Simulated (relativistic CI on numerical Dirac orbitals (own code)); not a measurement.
**Electric-dipole transitions in Hs¹⁰²⁺**

These numbers are calculated, not measured: Dirac-Coulomb-Breit CI, separate exchange-only KLI orbitals for each configuration, a model potential for QED, unscaled Slater integrals (own radial code, finite nucleus).

CI space (outside the closed core 1s2): 2s2 2p2, 2s 2p3, 2p4, 2s2 2p 3s, 2s2 2p 3p, 2s2 2p 3d, 2p3 3s, 2p3 3p, 2s 2p2 3s, 2p3 3d, 2s 2p2 3p, 2s2 2p 4s, 2s2 2p 4p, 2s 2p2 3d, 2s2 2p 4d, 2s2 3s2. Levels of other configurations are missing.

```tsv
λ vac (nm)	Lower	Upper	A (s⁻¹)	log gf	S velocity/length
0.04058	2s2 2p2 1D_2 [3]	2s2 2p 3d 3F°_3 [80]	8.23e+15	0.15	1.00
0.04075	2s 2p3 3P°_2 [4]	2s 2p2 3d 3P_1 [100]	9.85e+15	-0.13	0.98
0.04077	2s 2p3 3P°_2 [4]	2s 2p2 3d 3D_2 [97]	8.87e+15	0.04	0.99
0.04078	2s 2p3 1P°_1 [5]	2s 2p2 3d 3F_2 [109]	1.05e+16	0.12	0.99
0.04079	2s2 2p2 3P_0 [1]	2s2 2p 3d 3D°_1 [31]	1.09e+16	-0.09	0.99
0.04079	2s 2p3 3P°_2 [4]	2s 2p2 3d 3D_3 [96]	8.93e+15	0.19	0.99
0.04416	2s2 2p2 1D_2 [3]	2s 2p2 3p 3D°_3 [54]	3.16e+15	-0.19	0.99
0.05656	2s 2p3 3D°_3 [9]	2s 2p2 3d 3F_4 [133]	2.44e+15	0.02	1.00
0.05670	2s2 2p2 3P_2 [6]	2s2 2p 3d 3D°_3 [113]	1.19e+16	0.60	1.00
0.05675	2s2 2p2 3P_2 [6]	2s2 2p 3d 1D°_2 [111]	5.26e+15	0.10	0.99
0.05685	2s 2p3 5S°_2 [8]	2s 2p2 3d 3F_3 [120]	4.42e+15	0.18	1.00
0.05688	2s2 2p2 3P_1 [2]	2s2 2p 3d 3P°_2 [37]	6.59e+15	0.20	1.00
0.05688	2s 2p3 3D°_3 [9]	2s 2p2 3d 3D_3 [123]	5.11e+15	0.24	0.99
0.05688	2s 2p3 5S°_2 [8]	2s 2p2 3d 3P_2 [118]	4.89e+15	0.07	0.99
0.05688	2s 2p3 3D°_3 [9]	2s 2p2 3d 3F_4 [122]	9.34e+15	0.61	1.00
0.05689	2s 2p3 5S°_2 [8]	2p3 3p 3D_3 [117]	4.69e+15	0.20	1.00
0.05691	2s2 2p2 1D_2 [3]	2s2 2p 3d 3F°_3 [36]	7.33e+15	0.40	1.00
0.05692	2s2 2p2 1S_0 [7]	2s2 2p 3d 1P°_1 [114]	7.39e+15	0.03	0.99
0.05696	2s 2p3 3P°_1 [13]	2s 2p2 3d 3D_2 [138]	5.59e+15	0.13	0.99
0.05696	2s 2p3 3S°_1 [12]	2s 2p2 3d 3P_2 [136]	9.19e+15	0.35	1.00
0.05697	2s 2p3 1D°_2 [11]	2s 2p2 3d 1F_3 [135]	1.01e+16	0.54	1.00
0.05698	2s 2p3 3P°_2 [4]	2s 2p2 3d 3D_3 [38]	7.35e+15	0.40	1.00
0.05711	2p4 3P_2 [14]	2p3 3d 3D°_3 [141]	1.18e+16	0.61	1.00
0.05717	2p4 3P_2 [14]	2p3 3d 3D°_2 [140]	5.22e+15	0.11	0.99
0.05733	2s 2p3 1P°_1 [5]	2s 2p2 3d 3D_2 [39]	6.61e+15	0.21	1.00
0.12452	2s 2p3 3P°_2 [4]	2p4 3P_2 [14]	6.01e+14	-0.16	1.01
0.12491	2s2 2p2 3P_1 [2]	2s 2p3 3S°_1 [12]	1.10e+15	-0.11	1.01
0.12507	2s2 2p2 1D_2 [3]	2s 2p3 1D°_2 [11]	1.10e+15	0.11	1.02
0.12545	2s2 2p2 3P_0 [1]	2s 2p3 1P°_1 [5]	7.97e+14	-0.25	1.02
0.12593	2s 2p3 1D°_2 [11]	2p4 1D_2 [27]	1.09e+15	0.11	1.00
```

Terms are leading LS components. Brackets give the number of a level in order of energy, since labels repeat. The list gives strong lines, with weight on those to low levels, among the lowest 177 of 263 levels, so that lines to higher ones, which can be the strongest, are missing. Levels whose partners in the same complex of configurations lie outside the list can be far off, and so can their lines. Rates are taken at the computed energies, electric ones in the length gauge. A velocity-to-length ratio far from 1 marks an uncertain rate.

At this charge energies of transitions that change n are usually good to better than 1 %, and those within a shell (Δn = 0) to a few per cent.

LS names give the leading component of a level, which can be under half, so a name can repeat, a term be missing and a line seem to break the LS rules.

The calculation behind this needed 1.7 s of wall time on one thread (processor not recorded).
